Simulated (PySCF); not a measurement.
PySCF input for Al2(mu-OMe)2(F)4 (C₂H₆Al₂F₄O₂), SMILES C[O][Al]([F])[F].C[O][Al]([F])[F] (of the two monomers; the molecule is their bridged dimer), neutral, multiplicity 1, TDDFT-PBE0/def2-SVP. Coordinates come from a B3LYP-D3(BJ)/def2-SVP optimisation. The isomer is the one that the SMILES or the coordinates give; other isomers of the formula were not compared. The values are those of a single conformer.

```python
import numpy as np
from pyscf import gto, scf, dft, tdscf

mol = gto.M(
    atom='''
    Al    0.00000000   -0.00000000    1.37994436
    Al   -0.00000000    0.00000000   -1.37994436
    O    -0.39885452   -1.13876947    0.00000000
    C    -0.42195374   -2.57233355    0.00000001
    H     0.09851598   -2.94472368    0.89402702
    H    -1.46328417   -2.92548931    0.00000000
    H     0.09851598   -2.94472369   -0.89402702
    F     1.28739134   -0.59753388    2.24623387
    F    -1.28739134    0.59753388    2.24623388
    O     0.39885452    1.13876947   -0.00000000
    C     0.42195374    2.57233355   -0.00000001
    H    -0.09851598    2.94472368   -0.89402702
    H    -0.09851598    2.94472369    0.89402702
    H     1.46328417    2.92548931   -0.00000000
    F     1.28739134   -0.59753388   -2.24623388
    F    -1.28739134    0.59753388   -2.24623387
    ''',
    basis='def2-SVP',
    charge=0,
    spin=0,
    symmetry=True,
    max_memory=1600,
    verbose=4,
)
mf = dft.RKS(mol, xc='pbe0').density_fit(auxbasis='def2-universal-jkfit')
mf.grids.level = 3
mf.conv_tol = 1e-9
mf.max_cycle = 100
mf.kernel()
mf.grids = dft.Grids(mol).set(level=1).build(with_non0tab=True)  # coarser grid for the response kernel
td = tdscf.TDDFT(mf)
td.singlet = True
td.nstates = 10
td.conv_tol = 1e-4
td.positive_eig_threshold = 1e-6
td.kernel(x0=td.get_init_guess(mf, 15))
td.analyze()
tt = tdscf.TDA(mf)
tt.singlet = False
tt.nstates = 4
tt.conv_tol = 1e-4
tt.positive_eig_threshold = 1e-6
tt.kernel(x0=tt.get_init_guess(mf, 9))
tt.analyze(verbose=3)
```

Log of the run:

```
PySCF version 2.14.0

[INPUT] verbose = 4
[INPUT] num. atoms = 16
[INPUT] num. electrons = 96
[INPUT] charge = 0
[INPUT] spin (= nelec alpha-beta = 2S) = 0
[INPUT] symmetry True subgroup None
[INPUT] Mole.unit = angstrom
[INPUT] Symbol           X                Y                Z      unit          X                Y                Z       unit  Magmom
[INPUT]  1 Al     0.000000000000   0.000000000000   1.379944360000 AA    0.000000000000   0.000000000000   2.607716907538 Bohr   0.0
[INPUT]  2 Al     0.000000000000   0.000000000000  -1.379944360000 AA    0.000000000000   0.000000000000  -2.607716907538 Bohr   0.0
[INPUT]  3 O     -0.398854520000  -1.138769470000   0.000000000000 AA   -0.753725806345  -2.151962417316   0.000000000000 Bohr   0.0
[INPUT]  4 C     -0.421953740000  -2.572333550000   0.000000010000 AA   -0.797377005836  -4.861005910530   0.000000018897 Bohr   0.0
[INPUT]  5 H      0.098515980000  -2.944723680000   0.894027020000 AA    0.186168221093  -5.564721267721   1.689466215761 Bohr   0.0
[INPUT]  6 H     -1.463284170000  -2.925489310000   0.000000000000 AA   -2.765206323712  -5.528373576243   0.000000000000 Bohr   0.0
[INPUT]  7 H      0.098515980000  -2.944723690000  -0.894027020000 AA    0.186168221093  -5.564721286619  -1.689466215761 Bohr   0.0
[INPUT]  8 F      1.287391340000  -0.597533880000   2.246233870000 AA    2.432817047737  -1.129175383349   4.244766826022 Bohr   0.0
[INPUT]  9 F     -1.287391340000   0.597533880000   2.246233880000 AA   -2.432817047737   1.129175383349   4.244766844919 Bohr   0.0
[INPUT] 10 O      0.398854520000   1.138769470000   0.000000000000 AA    0.753725806345   2.151962417316   0.000000000000 Bohr   0.0
[INPUT] 11 C      0.421953740000   2.572333550000  -0.000000010000 AA    0.797377005836   4.861005910530  -0.000000018897 Bohr   0.0
[INPUT] 12 H     -0.098515980000   2.944723680000  -0.894027020000 AA   -0.186168221093   5.564721267721  -1.689466215761 Bohr   0.0
[INPUT] 13 H     -0.098515980000   2.944723690000   0.894027020000 AA   -0.186168221093   5.564721286619   1.689466215761 Bohr   0.0
[INPUT] 14 H      1.463284170000   2.925489310000   0.000000000000 AA    2.765206323712   5.528373576243   0.000000000000 Bohr   0.0
[INPUT] 15 F      1.287391340000  -0.597533880000  -2.246233880000 AA    2.432817047737  -1.129175383349  -4.244766844919 Bohr   0.0
[INPUT] 16 F     -1.287391340000   0.597533880000  -2.246233870000 AA   -2.432817047737   1.129175383349  -4.244766826022 Bohr   0.0

nuclear repulsion = 813.791795949165
point group symmetry = C2h
symmetry origin: [ 0.00000000e+00  0.00000000e+00 -7.40148683e-17]
symmetry axis x: [1.00000000e+00 1.50701704e-09 1.70428613e-09]
symmetry axis y: [ 1.50701704e-09 -1.00000000e+00 -2.63507316e-09]
symmetry axis z: [ 1.70428612e-09  2.63507315e-09 -1.00000000e+00]
num. orbitals of irrep Ag = 53
num. orbitals of irrep Bg = 36
num. orbitals of irrep Au = 38
num. orbitals of irrep Bu = 51
number of shells = 82
number of NR pGTOs = 306
number of NR cGTOs = 178
basis = def2-SVP
ecp = {}


[settings echo left out]
init E= -1113.94542068164
HOMO (Ag) = -0.394200583447183  LUMO (Ag) = -0.0976602532647926  gap/eV = 8.06927
cycle= 1 E= -1113.20111977469  delta_E= 0.744  |g|=  1.3  |ddm|= 4.06
HOMO (Bu) = -0.247979842919348  LUMO (Ag) = 0.00769551561639226  gap/eV = 6.95728
cycle= 2 E= -1112.90057408609  delta_E= 0.301  |g|= 1.89  |ddm|= 2.52
HOMO (Ag) = -0.354804429440672  LUMO (Ag) = -0.0105030621202888  gap/eV = 9.36892
cycle= 3 E= -1113.48958578575  delta_E= -0.589  |g|= 0.0684  |ddm|= 1.56
HOMO (Ag) = -0.365268235973715  LUMO (Ag) = -0.0117371435787628  gap/eV = 9.62007
cycle= 4 E= -1113.48991518134  delta_E= -0.000329  |g|= 0.0546  |ddm|= 0.0865
HOMO (Ag) = -0.359836192314078  LUMO (Ag) = -0.0104758326337966  gap/eV = 9.50658
cycle= 5 E= -1113.49044697815  delta_E= -0.000532  |g|= 0.00555  |ddm|= 0.0381
HOMO (Ag) = -0.359752370448692  LUMO (Ag) = -0.010386042983507  gap/eV = 9.50674
cycle= 6 E= -1113.49045270608  delta_E= -5.73e-06  |g|= 0.0017  |ddm|= 0.00486
HOMO (Ag) = -0.359848741285276  LUMO (Ag) = -0.0104248137416625  gap/eV = 9.50831
cycle= 7 E= -1113.49045338496  delta_E= -6.79e-07  |g|= 0.000279  |ddm|= 0.00149
HOMO (Ag) = -0.359839701763168  LUMO (Ag) = -0.010424012256629  gap/eV = 9.50809
cycle= 8 E= -1113.49045340259  delta_E= -1.76e-08  |g|= 2.72e-05  |ddm|= 0.000261
HOMO (Ag) = -0.359838295323238  LUMO (Ag) = -0.0104224026815771  gap/eV = 9.50809
cycle= 9 E= -1113.49045340272  delta_E= -1.33e-10  |g|= 6.37e-06  |ddm|= 3.36e-05
HOMO (Ag) = -0.359839520013014  LUMO (Ag) = -0.0104232804216284  gap/eV = 9.50810
Extra cycle  E= -1113.49045340272  delta_E= 1.82e-12  |g|= 7.09e-06  |ddm|= 1.32e-05
converged SCF energy = -1113.49045340272
tot grids = 69456
Overwritten attributes  positive_eig_threshold  of <class 'pyscf.tdscf.rks.TDDFT'>


******** <class 'pyscf.tdscf.rks.TDDFT'> for <class 'pyscf.df.df_jk.DFSymAdaptedRKS'> ********
nstates = 10 singlet
deg_eia_thresh = 1.000e-03
wfnsym = None
conv_tol = 0.0001
eigh lindep = 1e-12
eigh level_shift = 0
eigh max_cycle = 100


Excitation energies (eV)
[8.13012678 8.39559757 8.99820676 9.19184865 9.23217706 9.36611316
 9.4074985  9.42094096 9.6209933  9.76032161]

** Singlet excitation energies and oscillator strengths **
Excited State   1:   Ag      8.13013 eV    152.50 nm  f=0.0000
      47 -> 50       -0.10909
      48 -> 49        0.69405
Excited State   2:   Bu      8.39560 eV    147.68 nm  f=0.0000
      47 -> 49       -0.68365
      48 -> 50        0.15428
Excited State   3:   Bg      8.99821 eV    137.79 nm  f=0.0000
      46 -> 49       -0.69263
Excited State   4:   Bg      9.19185 eV    134.88 nm  f=0.0000
      43 -> 51        0.13570
      44 -> 49        0.67089
      47 -> 51        0.15288
Excited State   5:   Au      9.23218 eV    134.30 nm  f=0.0342
      42 -> 49        0.12324
      45 -> 49        0.67433
      46 -> 50       -0.10222
Excited State   6:  ???      9.36611 eV    132.38 nm  f=0.0221
      43 -> 49       -0.60099
      44 -> 51       -0.14239
      48 -> 50       -0.32043
Excited State   7:   Ag      9.40750 eV    131.79 nm  f=0.0000
      41 -> 49        0.66931
      42 -> 51        0.16923
      47 -> 50       -0.10181
Excited State   8:   Au      9.42094 eV    131.60 nm  f=0.0227
      41 -> 51        0.15400
      42 -> 49        0.64626
      45 -> 49       -0.12678
      48 -> 51       -0.17459
Excited State   9:   Bu      9.62099 eV    128.87 nm  f=0.0310
      43 -> 49       -0.31914
      47 -> 49        0.14430
      48 -> 50        0.60150
Excited State  10:   Au      9.76032 eV    127.03 nm  f=0.0171
      42 -> 49        0.16680
      48 -> 51        0.67463

** Transition electric dipole moments (AU) **
state          X           Y           Z        Dip. S.      Osc.
  1         0.0000      0.0000     -0.0000      0.0000      0.0000
  2        -0.0138      0.0046     -0.0000      0.0002      0.0000
  3         0.0000      0.0000      0.0000      0.0000      0.0000
  4        -0.0000     -0.0000     -0.0000      0.0000      0.0000
  5        -0.0000      0.0000      0.3887      0.1511      0.0342
  6         0.2272     -0.2119      0.0000      0.0965      0.0221
  7         0.0000      0.0000     -0.0000      0.0000      0.0000
  8         0.0000      0.0000     -0.3139      0.0985      0.0227
  9         0.3277     -0.1555      0.0000      0.1315      0.0310
 10        -0.0000      0.0000     -0.2674      0.0715      0.0171

** Transition velocity dipole moments (imaginary part, AU) **
state          X           Y           Z        Dip. S.      Osc.
  1         0.0000      0.0000      0.0000      0.0000      0.0000
  2        -0.0192      0.0033      0.0000      0.0004      0.0008
  3         0.0000      0.0000     -0.0000      0.0000      0.0000
  4        -0.0000     -0.0000      0.0000      0.0000      0.0000
  5        -0.0000      0.0000      0.1490      0.0222      0.0437
  6         0.1004     -0.0795      0.0000      0.0164      0.0318
  7         0.0000      0.0000      0.0000      0.0000      0.0000
  8        -0.0000      0.0000     -0.1174      0.0138      0.0266
  9         0.1050     -0.0574     -0.0000      0.0143      0.0270
 10        -0.0000      0.0000     -0.0890      0.0079      0.0147

** Transition magnetic dipole moments (imaginary part, AU) **
state          X           Y           Z
  1        -0.0000     -0.0000      0.3662
  2        -0.0000     -0.0000      0.0000
  3         0.1252      0.4668     -0.0000
  4         0.7335      1.2243     -0.0000
  5        -0.0000      0.0000     -0.0000
  6         0.0000      0.0000     -0.0000
  7        -0.0000     -0.0000      1.3428
  8         0.0000     -0.0000      0.0000
  9        -0.0000     -0.0000      0.0000
 10        -0.0000      0.0000     -0.0000
Overwritten attributes  positive_eig_threshold  of <class 'pyscf.tdscf.rks.TDA'>


******** <class 'pyscf.tdscf.rks.TDA'> for <class 'pyscf.df.df_jk.DFSymAdaptedRKS'> ********
nstates = 4 triplet
deg_eia_thresh = 1.000e-03
wfnsym = None
conv_tol = 0.0001
eigh lindep = 1e-12
eigh level_shift = 0
eigh max_cycle = 100


Excitation energies (eV)
[7.86681348 8.12107108 8.7485036  8.92493371]

** Triplet excitation energies and oscillator strengths **
Excited State   1:   Ag      7.86681 eV    157.60 nm  f=0.0000
Excited State   2:   Bu      8.12107 eV    152.67 nm  f=0.0000
Excited State   3:   Bg      8.74850 eV    141.72 nm  f=0.0000
Excited State   4:   Au      8.92493 eV    138.92 nm  f=0.0000
```

Self-consistency was reached.
